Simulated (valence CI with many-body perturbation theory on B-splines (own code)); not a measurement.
**Mt LXXXVI: key properties**

Level of theory: configuration interaction combined with many-body perturbation theory (CI+MBPT): six valence electrons over a frozen Dirac-Fock core [Ar], a basis of 7 s, 7 p, 8 d, 6 f, 4 g, 1 h functions for each j, with the one-electron correlation potential Σ1, the two-electron term Σ2, the three-electron term Σ3, Breit, model QED; selected CI, second order for the rest, scaled by the run's own slope (own B-spline code, finite nucleus).

No measured spectrum was set against this ion. As an estimate, large intervals hold to a few tenths of a per cent, small ones and those within an open d or f shell to about a per cent. Among the levels kept, up to 420 cm⁻¹ of a level comes from second order outside the variational space, and about a tenth of that is noise between levels of different J, which matters for small intervals. The list stops below the first excitations out of the core. Only levels of the ground parity were solved; by the run's estimate the other parity begins above the list, which can be wrong where configurations are misplaced.

Levels are named by their leading jj configuration (3d3/2^4 stands for four electrons in 3d with j = 3/2), which in mixed levels can hold well under half, so a name can repeat and another be missing.

Rates and lifetimes use the calculated energies. Strong lines usually hold to 10 to 20 %, long lifetimes can be off by a factor of two.

(1) What is the ground level?

(2) Name the longest-lived excited levels whose lifetime is computed, and their main decay.

(3) How well does LS coupling describe the low levels?

(4) What is the ionisation energy?

Answers

(1) (3d3/2^4 3d5/2^2) J=4, composition 43 % 3d6 3F + 22 % 3d6 5D + 17 % 3d6 1G, g = 1.184.

(2) (3d3/2^4 3d5/2^2) J=2 at 15.32 eV lives 8.34 s, mostly by E2 to (3d3/2^4 3d5/2^2) J=4; (3d3/2^4 3d5/2^2) J=0 at 51.31 eV lives 29.5 ms, mostly by E2 to (3d3/2^4 3d5/2^2) J=2; (3d3/2^3 3d5/2^3) J=6 at 431.84 eV lives 13.9 μs, mostly by E2 to (3d3/2^4 3d5/2^2) J=4.

(3) Among the lowest 8 levels the leading LS term, summed over configurations, holds 50 % on average. For single configurations the figures are 50 % in LS and 100 % in jj coupling. Terms mix most in the J = 2 level at 15.32 eV, where the leading one holds 34 %.

(4) 12319 eV; NIST lists 12320 ± 220 eV (theoretical).

Cost: the run behind this took 2.7 min on one thread of Intel Xeon at 2.3 GHz. The host was shared with other jobs.
